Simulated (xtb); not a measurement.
xtb input (GFN2-xTB):

```bash
xtb mol.xyz --gfn 2 --sp --chrg 0 --uhf 2
```
mol.xyz:
```
14

C      1.93389201    -0.38546578    -0.58475998
C      0.98895226     0.39232524     0.33522183
B     -0.56549147     0.10439342     0.16203666
N     -1.48893997     0.79703409     0.98850562
N     -1.02490058    -0.82767744    -0.80051108
H      2.98046870    -0.13174620    -0.40374628
H      1.83413648    -1.46427321    -0.43909328
H      1.72878686    -0.17464668    -1.63760499
H      1.26066000     0.19659550     1.37939742
H      1.15685699     1.46728932     0.19848079
H     -1.19458498     1.46326097     1.67950737
H     -2.48627130     0.67834002     0.94845384
H     -0.39944376    -1.33394849    -1.40024841
H     -1.99333347    -1.04949162    -0.95406270
```

Output:

```
           -------------------------------------------------
          |                Calculation Setup                |
           -------------------------------------------------

           -------------------------------------------------
          |                 G F N 2 - x T B                 |
           -------------------------------------------------

        Reference                      10.1021/acs.jctc.8b01176
      * Hamiltonian:
        H0-scaling (s, p, d)           1.850000    2.230000    2.230000
        zeta-weighting                 0.500000
      * Dispersion:
        s8                             2.700000
        a1                             0.520000
        a2                             5.000000
        s9                             5.000000
      * Repulsion:
        kExp                           1.500000    1.000000
        rExp                           1.000000
      * Coulomb:
        alpha                          2.000000
        third order                    shell-resolved
        anisotropic                    true
        a3                             3.000000
        a5                             4.000000
        cn-shift                       1.200000
        cn-exp                         4.000000
        max-rad                        5.000000

          ...................................................
          :                      SETUP                      :
          :.................................................:
          :  # basis functions                  29          :
          :  # atomic orbitals                  29          :
          :  # shells                           19          :
          :  # electrons                        30          :
          :  max. iterations                   250          :
          :  Hamiltonian                  GFN2-xTB          :
          :  restarted?                      false          :
          :  GBSA solvation                  false          :
          :  PC potential                    false          :
          :  electronic temp.          300.0000000     K    :
          :  accuracy                    1.0000000          :
          :  -> integral cutoff          0.2500000E+02      :
          :  -> integral neglect         0.1000000E-07      :
          :  -> SCF convergence          0.1000000E-05 Eh   :
          :  -> wf. convergence          0.1000000E-03 e    :
          :  Broyden damping             0.4000000          :
          :  net charge                          0          :
          :  unpaired electrons                  2          :
          ...................................................

 iter      E             dE          RMSdq      gap      omega  full diag
   1    -15.8703360 -0.158703E+02  0.616E+00    3.30       0.0  T
   2    -15.7981303  0.722057E-01  0.452E+00    3.11       1.0  T
   3    -15.8694208 -0.712905E-01  0.320E+00    3.83       1.0  T
   4    -15.9016738 -0.322531E-01  0.158E+00    3.53       1.0  T
   5    -15.9036001 -0.192631E-02  0.154E+00    3.15       1.0  T
   6    -15.9148432 -0.112431E-01  0.133E+00    3.10       1.0  T
   7    -15.9225245 -0.768122E-02  0.106E+00    3.18       1.0  T
   8    -15.9327765 -0.102520E-01  0.537E-01    3.16       1.0  T
   9    -15.9292994  0.347712E-02  0.744E-01    3.14       1.0  T
  10    -15.9366137 -0.731430E-02  0.750E-02    3.15       1.0  T
  11    -15.9366370 -0.232787E-04  0.594E-02    3.15       1.0  T
  12    -15.9366333  0.370476E-05  0.619E-02    3.15       1.0  T
  13    -15.9366734 -0.401388E-04  0.283E-02    3.15       1.0  T
  14    -15.9366836 -0.102495E-04  0.459E-03    3.15       5.8  T
  15    -15.9366839 -0.239201E-06  0.171E-03    3.15      15.7  T
  16    -15.9366839 -0.359971E-07  0.424E-04    3.15      63.1  T
  17    -15.9366839 -0.226315E-08  0.926E-05    3.15     288.6  T

   *** convergence criteria satisfied after 17 iterations ***

         #    Occupation            Energy/Eh            Energy/eV
      -------------------------------------------------------------
         1        2.0000           -0.5804854             -15.7958
       ...           ...                  ...                  ...
        10        2.0000           -0.4417828             -12.0215
        11        2.0000           -0.4240726             -11.5396
        12        2.0000           -0.4153360             -11.3019
        13        2.0000           -0.3940860             -10.7236
        14        1.6283           -0.3655575              -9.9473
        15        1.3717           -0.3645602              -9.9202
        16        1.0000           -0.0681680              -1.8549 (HOMO)
        17                          0.0474452               1.2910 (LUMO)
        18                          0.0916079               2.4928
        19                          0.1530020               4.1634
        20                          0.1759875               4.7889
        21                          0.1775916               4.8325
       ...                                ...                  ...
        29                          0.5778547              15.7242
      -------------------------------------------------------------
                  HL-Gap            0.1156131 Eh            3.1460 eV
             Fermi-level           -0.1877101 Eh           -5.1079 eV

 transition dipole moment (au) for excitation:          15          16
     X       Y       Z
   0.1742  -0.5840  -0.6437  total (au/Debye):    0.886   2.253
 dE (eV)             :    8.065
 oscillator strength :  0.21956E+00

 SCC (total)                   0 d,  0 h,  0 min,  0.006 sec
 SCC setup                      ...        0 min,  0.000 sec (  1.021%)
 Dispersion                     ...        0 min,  0.000 sec (  0.677%)
 classical contributions        ...        0 min,  0.000 sec (  0.232%)
 integral evaluation            ...        0 min,  0.001 sec (  9.038%)
 iterations                     ...        0 min,  0.004 sec ( 58.981%)
 molecular gradient             ...        0 min,  0.001 sec ( 20.876%)
 printout                       ...        0 min,  0.001 sec (  9.076%)

         :::::::::::::::::::::::::::::::::::::::::::::::::::::
         ::                     SUMMARY                     ::
         :::::::::::::::::::::::::::::::::::::::::::::::::::::
         :: total energy             -15.715677793194 Eh    ::
         :: gradient norm              0.141633617256 Eh/a0 ::
         :: HOMO-LUMO gap              3.145993911127 eV    ::
         ::.................................................::
         :: SCC energy               -15.936671627938 Eh    ::
         :: -> isotropic ES            0.052394540864 Eh    ::
         :: -> anisotropic ES          0.006591359929 Eh    ::
         :: -> anisotropic XC          0.008933298024 Eh    ::
         :: -> dispersion             -0.006585395781 Eh    ::
         :: repulsion energy           0.220993834744 Eh    ::
         :: add. restraining           0.000000000000 Eh    ::
         :: total charge               0.000000000000 e     ::
         :::::::::::::::::::::::::::::::::::::::::::::::::::::

           -------------------------------------------------
          |                Property Printout                |
           -------------------------------------------------

    * Orbital Energies and Occupations

         #    Occupation            Energy/Eh            Energy/eV
      -------------------------------------------------------------
         1        2.0000           -0.5804854             -15.7958
       ...           ...                  ...                  ...
         4        2.0000           -0.5355034             -14.5718
         5        2.0000           -0.5011791             -13.6378
         6        2.0000           -0.4908779             -13.3575
         7        2.0000           -0.4860438             -13.2259
         8        2.0000           -0.4728262             -12.8663
         9        2.0000           -0.4590545             -12.4915
        10        2.0000           -0.4417828             -12.0215
        11        2.0000           -0.4240726             -11.5396
        12        2.0000           -0.4153360             -11.3019
        13        2.0000           -0.3940860             -10.7236
        14        1.6283           -0.3655575              -9.9473
        15        1.3717           -0.3645602              -9.9202
        16        1.0000           -0.0681680              -1.8549 (HOMO)
        17                          0.0474452               1.2910 (LUMO)
        18                          0.0916079               2.4928
        19                          0.1530020               4.1634
        20                          0.1759875               4.7889
        21                          0.1775916               4.8325
        22                          0.1922061               5.2302
        23                          0.2089518               5.6859
        24                          0.2468976               6.7184
        25                          0.2703459               7.3565
        26                          0.2914123               7.9297
        27                          0.3645157               9.9190
       ...                                ...                  ...
        29                          0.5778547              15.7242
      -------------------------------------------------------------
                  HL-Gap            0.1156131 Eh            3.1460 eV
             Fermi-level           -0.1877101 Eh           -5.1079 eV

     #   Z          covCN         q      C6AA      α(0)
     1   6 C        3.748    -0.097    22.415     6.753
     2   6 C        3.720    -0.080    22.154     6.723
     3   5 B        2.578     0.077    21.077     7.828
     4   7 N        2.562    -0.291    27.518     7.791
     5   7 N        2.562    -0.289    27.466     7.783
     6   1 H        0.924     0.033     2.541     2.493
     7   1 H        0.924     0.028     2.617     2.530
     8   1 H        0.924     0.028     2.617     2.530
     9   1 H        0.924     0.009     2.904     2.665
    10   1 H        0.924     0.009     2.904     2.665
    11   1 H        0.860     0.142     1.455     1.890
    12   1 H        0.860     0.142     1.455     1.889
    13   1 H        0.861     0.148     1.417     1.865
    14   1 H        0.860     0.140     1.475     1.902

 Mol. C6AA /au·bohr⁶  :       1405.377989
 Mol. C8AA /au·bohr⁸  :      30264.201750
 Mol. α(0) /au        :         57.305905

Wiberg/Mayer (AO) data.
largest (>0.10) Wiberg bond orders for each atom

 ---------------------------------------------------------------------------
     #   Z sym  total        # sym  WBO       # sym  WBO       # sym  WBO
 ---------------------------------------------------------------------------
     1   6 C    3.978 --     2 C    1.034     7 H    0.984     8 H    0.984
                             6 H    0.961
     2   6 C    3.699 --     1 C    1.034    10 H    0.955     9 H    0.955
                             3 B    0.725
     3   5 B    2.685 --     5 N    0.951     4 N    0.950     2 C    0.725
     4   7 N    3.021 --    11 H    0.969    12 H    0.963     3 B    0.950
                             5 N    0.118
     5   7 N    3.022 --    13 H    0.964    14 H    0.963     3 B    0.951
                             4 N    0.118
     6   1 H    0.973 --     1 C    0.961
     7   1 H    0.996 --     1 C    0.984
     8   1 H    0.996 --     1 C    0.984
     9   1 H    0.988 --     2 C    0.955
    10   1 H    0.988 --     2 C    0.955
    11   1 H    0.979 --     4 N    0.969
    12   1 H    0.973 --     4 N    0.963
    13   1 H    0.978 --     5 N    0.964
    14   1 H    0.974 --     5 N    0.963
 ---------------------------------------------------------------------------
Note: The following floating-point exceptions are signalling: IEEE_UNDERFLOW_FLAG IEEE_DENORMAL
normal termination of xtb

Topologies differ in total number of bonds
Writing topology from bond orders to xtbtopo.mol

molecular dipole:
                 x           y           z       tot (Debye)
 q only:       -0.419      -0.099      -0.070
   full:       -0.442      -0.109      -0.078       1.174
molecular quadrupole (traceless):
                xx          xy          yy          xz          yz          zz
 q only:        1.059      -0.320      -0.745      -0.693       2.346      -0.314
  q+dip:        2.414      -0.125      -1.524      -0.788       3.779      -0.890
   full:        2.785      -0.094      -1.759      -0.862       4.433      -1.026

           -------------------------------------------------
          | TOTAL ENERGY              -15.715677793194 Eh   |
          | GRADIENT NORM               0.141633617256 Eh/α |
          | HOMO-LUMO GAP               3.145993911127 eV   |
           -------------------------------------------------

------------------------------------------------------------------------
------------------------------------------------------------------------
 total:
 SCF:
```
